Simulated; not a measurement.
```yaml
crystal:
  periodic: [false, false, false]
  atoms:
    - {symbol: O, position_ang: [-2.091126, 0.536084, -0.225062]}
    - {symbol: Si, position_ang: [-0.470539, 0.721802, 0.061128]}
    - {symbol: Ga, position_ang: [0.970770, -0.061085, -1.702600]}
    - {symbol: C, position_ang: [0.224769, -0.623852, 1.232364]}
    - {symbol: F, position_ang: [1.054879, -1.436606, 0.400358]}
    - {symbol: H, position_ang: [-2.696779, 0.997751, 0.356261]}
    - {symbol: H, position_ang: [-0.253653, 2.048063, 0.715722]}
    - {symbol: H, position_ang: [0.458987, -1.093824, -2.767735]}
    - {symbol: H, position_ang: [2.458850, 0.442105, -1.764323]}
    - {symbol: H, position_ang: [-0.526368, -1.287609, 1.666647]}
    - {symbol: H, position_ang: [0.870209, -0.242821, 2.027231]}
basis:
  gaussian: {orbitals: def2-TZVPD}
hamiltonian: {xc: {name: HF}}
correlation: {method: mp2, frozen_orbitals: {O: 9}}
accuracy: high
scf: {lower_state_search: off}
```

```sh
$ dft run in.yaml --threads 4 --pin off --events-out ev --progress --plain --max-ram 10444MiB
```

**Question.** How does the program answer? (An estimate is asked.)

**Answer.** Computed: The program refused the input.
```
Functional definition: HF
Error: "frozen_orbitals" has no count for Si
```
